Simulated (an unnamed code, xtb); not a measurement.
## C4H6ClF3: 5 structures ranked

5 gas-phase structures of C4H6ClF3, from a drawn sample of its isomers (lower ones may exist). Each was relaxed with GFN2-xTB; where two conformers were screened, the lower at r2SCAN-D4/def2-SVP//GFN2-xTB is listed:

A. `C[C@H](CCl)C(F)(F)F`, a singlet
B. `CC[C@H](F)C(F)(F)Cl`, a singlet
C. `CC[C@H](Cl)C(F)(F)F`, a singlet
D. `C[C@H](CF)C(F)(F)Cl`, a singlet
E. `C[C@@H](C(F)F)[C@H](F)Cl`, a singlet

Question: Which do you expect lowest at r2SCAN-D4/def2-SVP//GFN2-xTB, and how would the others follow?

Answer: Calculated order at r2SCAN-D4/def2-SVP//GFN2-xTB: A (0.0), C (2.2), E (13.7), D (14.3), B (14.6) kcal/mol. Less than 1 kcal/mol parts E and D; D and B, so the order within those pairs means little.

Energies above the lowest of each column, in kcal/mol; the last columns are at r2SCAN-D4/def2-SVP geometries (a dash: not run or not comparable):

```json
{"structure": "A", "GFN2-xTB": "0.0", "HF/STO-3G": "0.0", "r2SCAN-D4/def2-SVP//GFN2-xTB": "0.0", "r2SCAN-D4/def2-SVP": "0.0", "CCSD(T)/def2-SVP + ΔMP2/def2-TZVPP": "0.0"}
{"structure": "C", "GFN2-xTB": "2.8", "HF/STO-3G": "2.0", "r2SCAN-D4/def2-SVP//GFN2-xTB": "2.2", "r2SCAN-D4/def2-SVP": "2.0", "CCSD(T)/def2-SVP + ΔMP2/def2-TZVPP": "2.6"}
{"structure": "E", "GFN2-xTB": "6.9", "HF/STO-3G": "13.2", "r2SCAN-D4/def2-SVP//GFN2-xTB": "13.7", "r2SCAN-D4/def2-SVP": "13.4", "CCSD(T)/def2-SVP + ΔMP2/def2-TZVPP": "11.9"}
{"structure": "D", "GFN2-xTB": "6.6", "HF/STO-3G": "10.5", "r2SCAN-D4/def2-SVP//GFN2-xTB": "14.3", "r2SCAN-D4/def2-SVP": "14.1", "CCSD(T)/def2-SVP + ΔMP2/def2-TZVPP": "–"}
{"structure": "B", "GFN2-xTB": "10.6", "HF/STO-3G": "10.8", "r2SCAN-D4/def2-SVP//GFN2-xTB": "14.6", "r2SCAN-D4/def2-SVP": "14.2", "CCSD(T)/def2-SVP + ΔMP2/def2-TZVPP": "–"}
```

Every level run on A puts it lowest or level with the lowest. Flexible structures stand in one conformer each, not always the lowest. Frequencies (GFN2-xTB) were run for A, C, E alone. ΔMP2 is the change of the MP2 energy from the smaller to the larger basis.

Over these structures GFN2-xTB departs from r2SCAN-D4/def2-SVP//GFN2-xTB by 3.1 kcal/mol on average once a common shift is removed. The r2SCAN-D4/def2-SVP//GFN2-xTB energy: about 1.7 s on a shared host (unnamed code).

Hardware for the timed runs behind this: 4 threads of Arm Neoverse V2. The machines were shared with other jobs. The unnamed code was a development build.
